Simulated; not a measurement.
The numbers below are computed, except where a source is named.
Co2+, configuration [Ar] 3d6.5 4d0.5 (fractional occupations, a model configuration).

Code: a radial shooting solver on a logarithmic mesh with Libxc functionals. Model: scalar-relativistic Kohn-Sham, BLYP, spin-polarised, spherical densities, finite nucleus; open shells are filled with parallel spins first; Fermi nuclear charge, rms radius 3.7875 fm.

Energy parts (hartree):
part                       energy
total                 -1392.25016
kinetic                1410.34128
electron-nucleus      -3312.81064
Hartree                 569.36484
exchange-correlation    -59.14563

Orbitals (lengths in bohr, moments of r in powers of bohr; <r^-3> diverges for s and p1/2; r(max) is where P^2 peaks; r(90%) holds 90 % of the orbital's charge):
orbital  occ.  eigenvalue (hartree)  r(90%)       <r^4>   r(max)  <r^-3>
1s down     1             -280.0380   0.100  0.00004637  0.03678       -
1s up       1             -280.0379   0.100  0.00004637  0.03678       -
2s up       1             -33.97625   0.396     0.01038   0.2132       -
2s down     1             -33.90703   0.396     0.01032   0.2130       -
2p up       3             -29.23429   0.369    0.007870   0.1720   549.0
2p down     3             -29.18174   0.368    0.007807   0.1718   550.5
3s up       1              -4.72273    1.15      0.7599   0.6675       -
3s down     1              -4.57287    1.16      0.7761   0.6685       -
3p up       3              -3.37010    1.25       1.039   0.6764   70.38
3p down     3              -3.22417    1.26       1.079   0.6780   69.31
3d up       5              -1.23440    1.65       3.497   0.6579   6.462
3d down   1.5              -1.10164    1.74       4.357   0.6655   6.168
4d up     0.5              -0.33590    6.25       632.2    3.721  0.4161

The highest occupied level is 4d up at -9.140 eV. The spin density at the nucleus is -0.909 e/bohr^3 (1s -0.038, 2s -2.060, 3s 1.189).

Run time: the calculation behind this needed 0.26 s on one thread (processor not recorded).
